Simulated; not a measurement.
`CC[O][AlH][I]` → `[CH3][Al]([I])[CH2]O`  (isomerisation)

Calculated with an electronic-structure code (gas phase, PBE0-D4/def2-TZVP geometries, no zero-point term in ΔE). CCSD(T)/CBS is the MP2 limit (def2-TZVPP, def2-QZVPP) plus CCSD(T) − MP2 in def2-TZVPP, frozen cores. Functionals use def2-TZVPP. B3LYP here is the variant with VWN-RPA as its local correlation; programs differ in this. Elements past krypton have def2 core potentials. For I outer-core shells are correlated without core-valence functions, which leaves a few kJ/mol of doubt a bond. One conformer a species, not always the lowest.

| level | ΔE (kcal/mol) |
| --- | --- |
| B3LYP-D4 | 30.9 |
| ωB97M-V | 29.8 |
| PBE0 | 28.3 |
| HF/def2-TZVPP | 36.0 |
| MP2/def2-TZVPP | 31.7 |
| SCS-MP2/def2-TZVPP | 32.8 |
| HF/def2-QZVPP | 36.2 |
| SCS-MP2/def2-QZVPP | 32.5 |

Question: What does CCSD(T)/CBS give? (Best estimate.)

Answer: The calculation gave: +30.6 kcal/mol. The listed levels differ from it by 0.3, -0.8, -2.3, 5.4, 1.1, 2.2, 5.6, 1.9 kcal/mol.

Largest T1 diagnostic among the species: 0.010.

In def2-TZVPP, CCSD(T) changes the Hartree–Fock value by −4.6 kcal/mol (the triples alone add −0.6 kcal/mol) and MP2 changes it by −4.2 kcal/mol. From PBE to PBE0 (25 % exact exchange), in def2-TZVPP and without D4, ΔE moves by +1.5 kcal/mol.

CCSD(T)/CBS has its own doubt, a few kJ/mol and more with outer-core shells, so smaller differences from it don't rank the levels.

Wall-clock times of runs on species here (11 atoms): PBE0-D4/def2-TZVPP single point (2 runs), 3.6 to 4.5 s each; wB97M-V/def2-TZVPP single point (2 runs), 12 to 16 s each; MP2/def2-QZVPP single point (2 runs), 24 to 32 s each; CCSD(T)/def2-TZVPP single point (2 runs), 3.5 to 7.2 min each. They ran on 4 threads of Arm Neoverse V1 or Intel Xeon Platinum 8259CL. The hosts were shared, so the times are rough. The program was a development build.
